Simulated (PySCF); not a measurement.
How methods differ on the ionisation energy of Cf(97+)

Cf(97+) 1s1 (2S) → Cf(98+) (bare nucleus), as a difference of total energies. All numbers are calculated (PySCF 2.14, scalar relativity by spin-free X2C-1e, in an even-tempered Gaussian basis (16 s from 380 bohr⁻², ratio 2.2; 7 p from 570 bohr⁻², ratio 2.4; 4 d from 1700 bohr⁻², ratio 2.4; 3 f from 2600 bohr⁻², ratio 2.4; 3 g from 3900 bohr⁻², ratio 2.4)). The calculations carry no spin-orbit coupling.

```tsv
method	ionisation energy (eV)
UHF	153460.7
LDA	153325.0
PBE	153504.6
PBE0	153493.6
r2SCAN	153495.1
PBEsol	153439.9
M06-2X	153519.9
```

For one electron Hartree-Fock is exact for this Hamiltonian up to the basis; QED and nuclear recoil make up the gap, and the density functionals add self-interaction.

For comparison: 153124 ± 5 eV (theoretical estimate listed by NIST; NIST Atomic Spectra Database, ionization energies).
